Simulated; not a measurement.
Reactions of H₄O₂SiZn, SMILES `[OH][Zn][O][SiH3]`.

Program: an electronic-structure code. Geometries: PBE0-D4/def2-TZVP. ΔE: electronic, gas phase. CCSD(T)/CBS adds triple-zeta CCSD(T) − MP2 to the extrapolated MP2 energy (def2 sets, frozen cores). This one scheme is used for every species. Functionals use def2-TZVPP. B3LYP here is the variant with VWN-RPA as its local correlation; programs differ in this. def2 core potentials past Kr. For Hf, Se outer-core shells are correlated without core-valence functions, which leaves a few kJ/mol of doubt a bond. Scalar relativity is left out up to krypton. One conformer a species, not always the lowest.

| reaction | PBE-D4 (kJ/mol) | HF/CBS(def2) (kJ/mol) | PBE0-D4 (kJ/mol) | B3LYP-D4 (kJ/mol) |
| --- | --- | --- | --- | --- |
| `[OH][Zn][O][SiH3]` + `COC=O` → `C[O][Zn][OH]` + `O=CO[SiH3]` | 46 | 62 | 51 | 50 |
| `[OH][Zn][O][SiH3]` + `[CH3][Al]([OH])[F]` → `[OH][Al]([F])[SiH3]` + `C[O][Zn][OH]` | 180 | 227 | 193 | 204 |
| `[OH][Zn][O][SiH3]` + CH₃OH → `C[O][Zn][O][SiH3]` + H₂O | 9 | 11 | 9 | 8 |
| `[OH][Zn][O][SiH3]` + `[Cl][Hf]([Cl])([Cl])[SeH]` → `[OH][Zn][SeH]` + `[SiH3][O][Hf]([Cl])([Cl])[Cl]` | -125 | -141 | -128 | -131 |
| `[OH][Zn][O][SiH3]` + `CCl` → `[OH][Zn][CH2]Cl` + `O[SiH3]` | 59 | 100 | 66 | 71 |
| `[OH][Zn][O][SiH3]` + `O=C[SiH2][SiH2][AlH2]` → `O=C[SiH2][Zn][OH]` + `[AlH2][SiH2]O[SiH3]` | -53 | -73 | -57 | -68 |
| `[OH][Zn][O][SiH3]` + `CB(N)CCl` → `[OH][Zn][CH2]Cl` + `CB(N)O[SiH3]` | -51 | -37 | -49 | -50 |

(1) Give the CCSD(T)/CBS values in the same order. (Best estimate.)

Largest T1 diagnostic: 0.017, for `O=C[SiH2][Zn][OH]`.

Answers

(1) The program gave: 55, 215, 8, -124, 75, -58, -42 kJ/mol.

Wall times of runs on species here (3 to 13 atoms): PBE-D4/def2-TZVPP single point (20 runs), 0.25 to 3.6 s each on 2 to 4 threads, plus one NVIDIA H100 GPU for 2 of the runs; PBE0-D4/def2-TZVP vibrational analysis (16 runs), 0.8 s to 2.8 min each on 2 to 4 threads, plus one NVIDIA H100 GPU for 2 of the runs. They ran on various AMD EPYC, Arm Neoverse and Intel Xeon processors (where recorded). Some hosts and some GPUs were shared, and the program was a development build.
